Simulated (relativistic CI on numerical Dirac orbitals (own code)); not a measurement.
# Electric-dipole lines of Th VI

Calculated at this level of theory: Dirac-Coulomb-Breit CI, KLI orbitals optimised for each configuration, model QED (radiative potential, 1s self-energy scaled to tabulated hydrogen-like ionisation energies), valence Slater integrals scaled by 0.85, P86 correlation energy added to each configuration (own radial code, finite nucleus).

Configuration list (outside the closed core [Xe] 4f14 5d10): 6s²6p⁵, 6s²6p⁴6d, 6s6p⁶, 6s²6p⁴5f, 6s²6p⁴6f, 6s²6p⁴7s, 6s6p⁵6d, 6s²6p³5f6d, 6s²6p⁴7p, 6s6p⁵6f, 6s6p⁵5f, 6s²6p⁴7d, 6s²6p⁴8s, 6s6p⁴5f², 6s²6p⁴8p, 6s²6p³5f7s, 6s²6p⁴5g, 6s²6p³5f5g, 6s²6p⁴7f, 6s²6p⁴8d, 6p⁶5f, 6s²6p⁴9s, 6p⁶7s, 6s²6p³6d6f, 6s6p⁵7s, 6s²6p⁴9p, 6s6p⁴6d7s, 6s²6p³6d², 6s²6p²6d³, 6s²6p²5f6d², 6s²6p²6d²6f, 6s²6p²6d²7s, 6s6p³6d³, 6p⁵5f², 6p⁴5f²6d, 6p⁴5f³, 6p⁴5f²6f, 6p⁴5f²7s. Double excitations out of closed p, d and f shells are left out; levels of such configurations are missing from the list, as are those of other unlisted configurations, and high levels can miss mixing partners. These lack a partner that the ground configuration has and come out too high: 6s²6p⁴7p, 6s6p⁵6f, 6s6p⁵5f, 6s²6p⁴7d, 6s²6p⁴8s.

| λ vac (Å) | Lower | Upper | A (s⁻¹) | E lower (cm⁻¹) | E upper (cm⁻¹) |
| --- | --- | --- | --- | --- | --- |
| 356.30 | 6s²6p⁵ ²P°3/2 [1] | 6s²6p⁴6d ²P1/2 [60] | 9.71e+10 | 0 | 280660 |
| 358.99 | 6s²6p⁴5f ⁴F°7/2 [4] | 6s²6p³5f6d ⁴D5/2 [397] | 2.68e+10 | 135508 | 414070 |
| 361.74 | 6s²6p⁵ ²P°1/2 [2] | 6s²6p⁴6d ²D3/2 [132] | 4.84e+10 | 69448 | 345887 |
| 364.91 | 6s²6p⁵ ²P°3/2 [1] | 6s²6p⁴6d ²D5/2 [57] | 6.97e+10 | 0 | 274039 |
| 365.35 | 6s²6p⁴5f ⁴F°7/2 [4] | 6s²6p³5f6d ⁴F7/2 [371] | 1.90e+10 | 135508 | 409217 |
| 367.41 | 6s²6p⁴5f ⁴F°5/2 [3] | 6s²6p³5f6d ²F5/2 [350] | 2.26e+10 | 133927 | 406105 |
| 367.65 | 6s²6p⁴5f ²G°9/2 [8] | 6s²6p³5f6d ⁴F9/2 [399] | 2.34e+10 | 142538 | 414537 |
| 367.95 | 6s²6p⁴5f ⁴F°9/2 [6] | 6s²6p³5f6d ⁴F9/2 [378] | 3.00e+10 | 138866 | 410642 |
| 368.60 | 6s²6p⁵ ²P°3/2 [1] | 6s²6p⁴6d ²P3/2 [56] | 5.35e+10 | 0 | 271294 |
| 368.85 | 6s²6p⁴5f ⁴F°7/2 [4] | 6s²6p³5f6d ⁴G9/2 [354] | 1.53e+10 | 135508 | 406623 |
| 370.11 | 6s²6p⁴5f ⁴G°11/2 [9] | 6s²6p³5f6d ⁴G11/2 [393] | 1.82e+10 | 143207 | 413397 |
| 425.45 | 6s²6p⁵ ²P°1/2 [2] | 6s²6p⁴6d ²P1/2 [71] | 8.07e+10 | 69448 | 304495 |
| 435.35 | 6s²6p⁵ ²P°3/2 [1] | 6s²6p⁴7s ²P3/2 [44] | 2.21e+10 | 0 | 229700 |
| 457.40 | 6s²6p⁵ ²P°1/2 [2] | 6s²6p⁴6d ²D3/2 [61] | 2.37e+10 | 69448 | 288076 |
| 461.04 | 6s²6p⁴6d ⁴D7/2 [18] | 6s6p⁵6d ⁴F°9/2 [312] | 2.45e+10 | 181013 | 397915 |
| 471.86 | 6s²6p⁵ ²P°3/2 [1] | 6s²6p⁴6d ²D5/2 [30] | 2.23e+10 | 0 | 211926 |
| 476.14 | 6s²6p⁴5f ⁴F°9/2 [6] | 6s²6p³5f6d ²H11/2 [139] | 1.25e+10 | 138866 | 348887 |
| 477.28 | 6s²6p⁴5f ⁴G°11/2 [9] | 6s²6p³5f6d ²I13/2 [148] | 1.61e+10 | 143207 | 352727 |
| 479.33 | 6s²6p⁴5f ⁴F°7/2 [4] | 6s²6p³5f6d ²G9/2 [129] | 1.02e+10 | 135508 | 344131 |
| 487.04 | 6s²6p⁴5f ²G°9/2 [8] | 6s²6p³5f6d ²H11/2 [135] | 1.05e+10 | 142538 | 347859 |

Terms are leading LS components. Brackets give the number of a level in order of energy, since labels repeat. The list gives strong lines, with weight on those to low levels, without lines whose two gauges differ by over a factor of 2.5, among the lowest 400 of 10187 levels, so that lines to higher ones, which can be the strongest, are missing. Levels whose partners in the same complex of configurations lie outside the list can be far off, and so can their lines. Rates are taken at the computed energies, electric ones in the length gauge.

At this charge configurations can still be misplaced by up to about 7 % of their energy. Levels and lines within the n = 5 or 6 shells can be off by up to 10 % or somewhat more, and those that change n by about 2 %, since core polarisation is missing. Levels that differ in their count of f electrons can be misplaced by several ten thousand cm⁻¹, since the correlation energy of f electrons is missing or only estimated; rates across such gaps can be off by orders of magnitude.

LS names give the leading component of a level, which can be under half, so a name can repeat, a term be missing and a line seem to break the LS rules.

The run behind this needed 11 s of wall time on one thread of Intel Xeon 6975P-C (Granite Rapids). The host was shared with other jobs, which can slow a run.
